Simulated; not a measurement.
Two members of one family (Series TiX4), computed with an electronic-structure code in the gas phase. Binding counts from free atoms in the multiplicity of their measured ground term, without zero-point energy. Names give formal oxidation states. A dash marks a value that wasn't run or was left out as unsound. The structures are stationary points that may keep the symmetry of their start. Remarks come from the PBE and PBE0 runs and from stability tests at other levels; not every state was tested. HOMO above LUMO (over both spins in singlets and doublets, within one spin in higher multiplets; at PBE or PBE0), or a gap under 0.15 eV within one spin, warns that the state may not be the lowest or that an electron is smeared out.

First: Ti(OH)4 (singlet, charge 0, PBE-D4/def2-SVP geometry).

```xyz
9

Ti    0.001   -0.001   -0.001
O     0.828   -1.565    0.369
H     1.362   -1.745    1.162
O     0.921    0.909   -1.265
H     1.606    0.528   -1.841
O    -0.078    1.029    1.484
H    -0.870    1.165    2.033
O    -1.668   -0.372   -0.591
H    -2.103    0.054   -1.349
```

```tsv
level	HOMO (eV)	LUMO (eV)	gap (eV)	vertical IE (eV)	vertical triplet (eV)	binding per atom (eV)
PBE-D4/def2-TZVP	-7.32	-2.22	5.09	10.41	5.33	–
B3LYP-D4/def2-TZVP	-8.76	-1.58	7.18	–	–	4.24
PBE0-D4/def2-SVP	-8.67	-1.02	7.65	–	–	4.20
PBE0-D4/def2-TZVP	-9.03	-1.26	7.77	11.09	5.50	4.19
HSE06-D4/def2-TZVP	-8.62	-1.64	6.98	–	–	4.20
```

Metal–donor distances: 4 × O 1.81 Å. Remarks: gap within one spin near zero at PBE or PBE0 (+1 doublet), gap within one spin near zero at PBE or PBE0 (triplet).

Second: Ti(NCO)4 (singlet, charge 0, PBE-D4/def2-SVP geometry).

Cartesian coordinates in Å:
```
Ti -0.004 -0.006 0.002
N -0.255 1.786 -0.488
C -0.412 2.958 -0.798
O -0.564 4.088 -1.098
N 1.726 -0.228 0.689
C 2.856 -0.363 1.135
O 3.947 -0.493 1.564
N -0.223 -1.102 -1.502
C -0.348 -1.813 -2.490
O -0.469 -2.498 -3.441
N -1.262 -0.477 1.310
C -2.095 -0.780 2.152
O -2.897 -1.071 2.965
```

Problem. What does the change do? Estimate second minus first.

Solution. 
| level | Δ HOMO (eV) | Δ LUMO (eV) | Δ gap (eV) | Δ vertical IE (eV) | Δ vertical triplet (eV) | Δ binding per atom (eV) |
| --- | --- | --- | --- | --- | --- | --- |
| PBE-D4/def2-TZVP | -0.36 | -2.11 | -1.75 | -0.54 | -1.86 | – |
| B3LYP-D4/def2-TZVP | -0.03 | -2.32 | -2.29 | – | – | 1.50 |
| PBE0-D4/def2-SVP | -0.24 | -2.64 | -2.40 | – | – | 1.66 |
| PBE0-D4/def2-TZVP | -0.01 | -2.44 | -2.44 | -0.56 | -1.91 | 1.58 |
| HSE06-D4/def2-TZVP | -0.02 | -2.42 | -2.40 | – | – | 1.58 |

Metal–donor distances: 4 × N 1.87 Å. Remarks: gap within one spin near zero at PBE or PBE0 (+1 doublet), gap within one spin near zero at PBE or PBE0 (triplet).

Timing: 24 timed runs behind this (inputs of 9 to 13 atoms) took 1.2 to 21 s of wall time each (median 6.3 s), on 2 to 4 threads of AMD EPYC 7R13 or Arm Neoverse V2, plus one NVIDIA H100 GPU for 13 of the runs. Of these: PBE0-D4/def2-SVP single point (2 runs), 1.2 to 8 s each on 2 to 4 threads; B3LYP-D4/def2-TZVP single point (4 runs), 2.1 to 9 s each on 2 to 4 threads, plus one NVIDIA H100 GPU for 3 of the runs; PBE0-D4/def2-TZVP single point (7 runs), 2.3 to 21 s each on 2 to 4 threads, plus one NVIDIA H100 GPU for 4 of the runs; PBE-D4/def2-SVP relaxation (2 runs), 7 to 11 s each on 2 to 4 threads, plus one NVIDIA H100 GPU for one of the runs. Each time covers all that its run computed. The hosts and some GPUs were shared, so the times are rough. The program was a development build.
